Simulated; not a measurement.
`C[BH][Ga]([CH3])[F]` and `[CH3][Ga]([F])[SH]` differ in one atom or group.

PBE0-D4/def2-TZVP geometries, multiplicity 1. Each molecule was computed in one conformer, which needn't be the lowest.

Scalar relativity is left out up to krypton.

```csv
property,`C[BH][Ga]([CH3])[F]`
size of the dipole moment (PBE/def2-TZVPP) / D,3.09
HOMO–LUMO gap (B3LYP/def2-TZVPP) / eV,4.93
size of the dipole moment (ωB97M-V/def2-TZVPP) / D,3.18
LUMO energy (PBE0/def2-TZVPP) / eV,-1.91
HOMO energy (PBE0/def2-TZVPP) / eV,-7.24
HOMO–LUMO gap (PBE0/def2-TZVPP) / eV,5.33
```

Task: What does the change do to each property? (An estimate is asked.)

Result: Computed: 
| property | `[CH3][Ga]([F])[SH]` | shift |
| --- | --- | --- |
| size of the dipole moment (PBE/def2-TZVPP) / D | 3.27 | 0.18 |
| HOMO–LUMO gap (B3LYP/def2-TZVPP) / eV | 6.63 | 1.70 |
| size of the dipole moment (ωB97M-V/def2-TZVPP) / D | 3.34 | 0.16 |
| LUMO energy (PBE0/def2-TZVPP) / eV | -0.71 | 1.20 |
| HOMO energy (PBE0/def2-TZVPP) / eV | -7.87 | -0.63 |
| HOMO–LUMO gap (PBE0/def2-TZVPP) / eV | 7.16 | 1.83 |

With PBE0 the HOMO falls by 0.63 eV and the LUMO rises by 1.20 eV, so the gap widens by about 1.83 eV. PBE moves the HOMO by -0.61 eV and ωB97M-V by -0.70 eV. Dipoles are sizes alone; their direction can turn.

B3LYP here is the variant with VWN-RPA as its local correlation; programs differ in this.

Positive LUMOs are unbound, so they and the gaps depend on the basis.

Wall-clock times of runs on species here (8 to 12 atoms): PBE0-D4/def2-TZVPP single point (2 runs), 2.4 to 4.1 s each; B97M-V/def2-TZVPP single point, 8 s; wB97M-V/def2-TZVPP single point (2 runs), 9 to 16 s each; PBE0-D4/def2-TZVP relaxation (2 runs), 90 to 92 s each; PBE0-D4/def2-TZVP vibrational analysis, 93 s. They ran on 4 threads of Arm Neoverse V1 (where recorded). Some hosts were shared, and the program was a development build.
